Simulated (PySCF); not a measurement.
Family: inverted singlet-triplet and singlet-fission chromophores. Isolated molecules, 0 K electronic values unless said otherwise. Each species was relaxed from one start; no search for lower structures was made at this level. Strings in code marks are SMILES.

The dipole moment from two functionals at the same geometries (PBE-D3(BJ)/def2-SVP), both in PySCF: PBE-D3(BJ)/def2-SVP and B3LYP-D3(BJ)/def2-SVP. B3LYP has the VWN-RPA correlation part, as in Gaussian. 

```csv
species,PBE-D3(BJ)/def2-SVP (D)
pentalene `C1=CC2=CC=CC2=C1`,0.00
azulene `c1ccc2cccc-2cc1`,0.95
calicene `C1=CC(=C2C=C2)C=C1`,4.51
sesquifulvalene `C1=CC=CC(=C2C=CC=C2)C=C1`,3.65
```

Q: What does B3LYP-D3(BJ)/def2-SVP give for each?

A: 
- pentalene `C1=CC2=CC=CC2=C1`: 0.00
- azulene `c1ccc2cccc-2cc1`: 1.08
- calicene `C1=CC(=C2C=C2)C=C1`: 4.64
- sesquifulvalene `C1=CC=CC(=C2C=CC=C2)C=C1`: 3.76
Over these rows, drawn at random from the members with no instability flagged (it was tested for open shells, ions and some series alone), PBE minus B3LYP-D3(BJ): mean -0.09 D, from -0.13 D to 0.00 D.
